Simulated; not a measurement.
**Abstraction of Cl: BClF2 + CHBrF → BF2 + CHBrClF**

Species: BClF2 (chlorodifluoroborane) `FB(F)Cl`, singlet; CHBrF `F[CH]Br`, doublet; BF2 `F[B]F`, doublet; CHBrClF (bromochlorofluoromethane) `FC(Cl)Br`, singlet. A radical takes Cl: the energy is the difference in strength between the B–Cl bond broken and the C–Cl bond made.

Shapes, held fixed at every level: PBE0-D4/def2-TZVP. Programs: an electronic-structure code. The zero-point and thermal change to 298 K, harmonic and unscaled (PBE0-D4/def2-TZVP), is +1.4 kJ/mol.

```tsv
level	kind	ΔH(298 K) (kJ/mol)	less CCSD(T)/def2-TZVPP	core time (sum over the molecules)
MP2/def2-TZVPP	perturbation theory	+165.1	-11.6	–
HF/def2-SVP	Hartree–Fock	+214.3	+37.6	–
SPW92/def2-TZVPP	LDA	+166.3	-10.4	7.6 s
BHLYP-D4/def2-TZVPP	global hybrid	+186.7	+10.0	14 s
r2SCAN0-D4/def2-TZVPP	global hybrid	+182.6	+5.9	24 s
wB97M-V/def2-TZVPP	range-separated hybrid	+179.3	+2.6	48 s
CCSD(T)/def2-TZVPP	coupled cluster or CI	+176.7	0.0	3.3 min
```

The highest level, CCSD(T)/def2-TZVPP, gives ΔH(298 K) = +176.7 kJ/mol; the levels span +165.1 to +214.3. The column of differences is taken from that level and isn't an error. No measured value is set beside it here. Open shells run unrestricted. Relativity is left out for Br. Outer-core shells of Br are correlated, in sets that cover them unevenly. Core time is wall time times threads, on shared x86 and Arm servers, and rough.

Time and hardware: 28 timed runs behind this (inputs of 3 to 5 atoms) needed 0.55 to 66 s of wall time each (median 3.2 s), on 2 threads (processor not recorded). For example: BHLYP-D4/def2-TZVPP single point (4 runs), 1.2 to 2.5 s each; PBE0-D4/def2-TZVP vibrational analysis (4 runs), 7 to 66 s each. This isn't a like-for-like benchmark. The program was a development build.
